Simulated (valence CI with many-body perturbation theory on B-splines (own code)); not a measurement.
# Mt⁹⁵⁺: electric-dipole lines

Level of theory: valence CI with perturbative core correlation (CI+MBPT): four valence electrons over a frozen Dirac-Fock core [Ne], radial functions for each j: 11 s, 11 p, 10 d, 8 f, 5 g, 2 h, with the one-electron correlation potential Σ1, the two-electron term Σ2, the three-electron term Σ3, Breit, model QED; selected CI, second order for the rest, scaled by the run's own slope (own B-spline code, finite nucleus).

No measured spectrum was set against this ion. As an estimate, large intervals hold to a few tenths of a per cent, small ones and those within an open d or f shell to about a per cent. Among the levels kept, up to 700 cm⁻¹ of a level comes from second order outside the variational space, and about a tenth of that is noise between levels of different J, which matters for small intervals.

Lines 1 to 50 of 522 in falling wavelength, among levels below 9122.2 eV, chosen from the strongest by gf and those to the six lowest levels. Wavelengths and rates use the calculated energies. Electric multipoles are in the length gauge with retardation, E1 and E2 with the static RPA response of the core. Weak lines are less certain than strong ones. Lines between different terms over intervals too small for the method are left out, as are lines whose strength nearly cancels.

Levels are named by their leading jj configuration (3d3/2^4 stands for four electrons in 3d with j = 3/2), which in mixed levels can hold well under half, so a name can repeat and another be missing. Letters in brackets count levels of one name in rising energy.

```
λ vac (Å)                           Upper                           Lower   A (s⁻¹)  log gf  Branch %
    89.83          (3s 3p1/2^2 4p1/2) J=1             (3s 3p1/2^2 4s) J=1  2.46e+10   -1.05       0.0
    48.50      (3s 3p1/2 3d3/2 3d5/2) J=5          (3s^2 3d3/2 3d5/2) J=4  2.53e+10   -1.01       1.0
    41.03      (3s 3p1/2 3p3/2 3d5/2) J=5          (3s^2 3p3/2 3d5/2) J=4  5.18e+10   -0.84      81.9
    40.91          (3s 3p1/2 3d5/2^2) J=5              (3s^2 3d5/2^2) J=4  6.55e+10   -0.74       1.4
    40.08      (3s 3p1/2 3d5/2^2) J=3 [a]              (3s^2 3d5/2^2) J=2  6.25e+10   -0.98       1.1
    40.01          (3s 3p1/2^2 3p3/2) J=2          (3s^2 3p1/2 3p3/2) J=2  3.26e+10   -1.41      40.8
    39.55  (3s 3p1/2 3p3/2 3d5/2) J=3 [b]          (3s^2 3p3/2 3d5/2) J=2  5.45e+10   -1.05       0.4
    38.97  (3s 3p1/2 3p3/2 3d3/2) J=3 [c]          (3s^2 3p3/2 3d3/2) J=3  5.81e+10   -1.03       0.0
    38.44          (3s 3p1/2^2 3p3/2) J=2          (3s^2 3p1/2 3p3/2) J=1  4.68e+10   -1.29      58.6
    38.28          (3s 3p1/2^2 3d5/2) J=3          (3s^2 3p1/2 3d5/2) J=2  7.12e+10   -0.96       2.8
    38.12  (3s 3p1/2 3d3/2 3d5/2) J=4 [b]  (3s 3p1/2 3p3/2 3d5/2) J=3 [c]  4.80e+10   -1.03       0.5
    37.39          (3s 3p1/2^2 3d3/2) J=1          (3s^2 3p1/2 3d3/2) J=2  8.92e+10   -1.25      60.1
    37.37      (3s 3p1/2 3d5/2^2) J=4 [b]              (3s^2 3d5/2^2) J=4  5.59e+10   -0.98       1.0
    37.08      (3s 3p1/2 3d5/2^2) J=3 [b]              (3s^2 3d5/2^2) J=4  7.32e+10   -0.98       0.9
    36.92          (3s 3p1/2^2 3d3/2) J=1          (3s 3p1/2^2 3p3/2) J=1  3.82e+10   -1.63      25.8
    36.78           (3p1/2^2 3d5/2^2) J=4      (3s 3p1/2 3d5/2^2) J=3 [b]  9.93e+10   -0.74       2.0
    36.50           (3p1/2^2 3d5/2^2) J=4      (3s 3p1/2 3d5/2^2) J=4 [b]  8.47e+10   -0.82       1.7
    36.11          (3s 3p1/2^2 3p3/2) J=1          (3s^2 3p1/2 3p3/2) J=2  9.72e+10   -1.24       0.6
    36.08       (3p1/2^2 3p3/2 3d3/2) J=3  (3s 3p1/2 3p3/2 3d3/2) J=3 [c]  7.44e+10   -0.99       0.1
    35.98          (3s 3p1/2^2 3d5/2) J=2          (3s^2 3p1/2 3d5/2) J=3  1.06e+11   -0.99       3.9
    35.94          (3s 3p1/2^2 3d3/2) J=2          (3s^2 3p1/2 3d3/2) J=2  8.15e+10   -1.10      47.3
    35.82       (3p1/2^2 3d3/2 3d5/2) J=3  (3s 3p1/2 3d3/2 3d5/2) J=3 [b]  8.01e+10   -0.97       2.9
    35.80           (3p1/2^2 3d5/2^2) J=2      (3s 3p1/2 3d5/2^2) J=2 [b]  1.14e+11   -0.96       2.1
    35.67          (3s^2 3p1/2 3d3/2) J=2          (3s^2 3p1/2 3p3/2) J=2  3.26e+10   -1.51      99.8
    35.50          (3s 3p1/2^2 3d3/2) J=2          (3s 3p1/2^2 3p3/2) J=1  2.94e+10   -1.56      17.0
    35.05       (3p1/2^2 3p3/2 3d5/2) J=3  (3s 3p1/2 3p3/2 3d5/2) J=4 [c]  8.02e+10   -0.99       0.6
    35.01  (3s 3p1/2 3p3/2 3d5/2) J=3 [c]          (3s^2 3p3/2 3d5/2) J=4  7.75e+10   -1.00       0.1
    34.82          (3s 3p1/2^2 3p3/2) J=1          (3s^2 3p1/2 3p3/2) J=1  4.25e+10   -1.63       0.3
    34.50      (3s 3p3/2 3d3/2^2) J=3 [a]          (3s 3p3/2^2 3d3/2) J=4  1.22e+11   -0.82       0.1
    34.49           (3p1/2^2 3d3/2^2) J=2       (3p1/2^2 3p3/2 3d3/2) J=2  1.11e+11   -1.00      16.7
    34.44       (3p1/2^2 3d3/2 3d5/2) J=2       (3p1/2^2 3p3/2 3d5/2) J=3  1.07e+11   -1.02       3.6
    34.26          (3s 3p1/2 3d3/2^2) J=3      (3s 3p1/2 3p3/2 3d3/2) J=4  1.01e+11   -0.90       8.1
    34.22       (3p1/2^2 3d3/2 3d5/2) J=4  (3s 3p1/2 3d3/2 3d5/2) J=4 [c]  8.24e+10   -0.89       2.8
    34.21           (3p1/2^2 3d5/2^2) J=2      (3s 3p1/2 3d5/2^2) J=3 [a]  1.75e+11   -0.81       3.1
    34.16       (3p1/2^2 3p3/2 3d5/2) J=2  (3s 3p1/2 3p3/2 3d5/2) J=3 [b]  1.45e+11   -0.90       0.5
    34.14           (3p1/2^2 3d3/2^2) J=2          (3s 3p1/2 3d3/2^2) J=3  1.87e+11   -0.79      28.2
    34.10  (3s 3p1/2 3p3/2 3d3/2) J=2 [b]          (3s 3p1/2 3p3/2^2) J=3  1.61e+11   -0.85       0.5
    33.66           (3p1/2^2 3d5/2^2) J=4          (3s 3p1/2 3d5/2^2) J=5  1.64e+11   -0.60       3.3
    33.57          (3s 3p1/2^2 3d3/2) J=1          (3s 3p1/2^2 3p3/2) J=2  2.02e+10   -1.99      13.6
    33.55       (3p1/2^2 3d3/2 3d5/2) J=4      (3s 3p1/2 3d3/2 3d5/2) J=5  1.66e+11   -0.60       5.7
    33.51       (3p1/2^2 3p3/2 3d3/2) J=1  (3s 3p1/2 3p3/2 3d3/2) J=2 [b]  1.76e+11   -1.05       0.7
    33.24       (3p1/2^2 3d3/2 3d5/2) J=3  (3s 3p1/2 3d3/2 3d5/2) J=4 [b]  1.56e+11   -0.74       5.6
    32.87  (3s 3p1/2 3d3/2 3d5/2) J=4 [b]      (3s 3p1/2 3p3/2 3d5/2) J=5  1.06e+11   -0.81       1.0
    32.40          (3s 3p1/2^2 3d3/2) J=2          (3s 3p1/2^2 3p3/2) J=2  1.63e+10   -1.89       9.5
    31.49       (3p1/2^2 3p3/2 3d3/2) J=3      (3s 3p1/2 3p3/2 3d3/2) J=4  8.68e+10   -1.04       0.1
    28.23          (3s^2 3p1/2 3d3/2) J=1          (3s^2 3p1/2 3p3/2) J=2  2.99e+10   -1.97       0.0
    27.44          (3s^2 3p1/2 3d3/2) J=1          (3s^2 3p1/2 3p3/2) J=1  2.43e+09   -3.08       0.0
    15.98      (3s 3p1/2 3d5/2^2) J=3 [b]          (3s^2 3d3/2 3d5/2) J=2  3.56e+11   -1.02       4.5
    15.88           (3p1/2^2 3d5/2^2) J=4  (3s 3p1/2 3d3/2 3d5/2) J=3 [d]  3.94e+11   -0.87       7.9
    15.75      (3s 3p1/2 3d5/2^2) J=4 [b]          (3s^2 3d3/2 3d5/2) J=3  7.59e+11   -0.60      13.6
```

The calculation behind this took 3.5 min of wall time on one thread of Arm Neoverse N1. The host was shared with other jobs, which can slow a run.
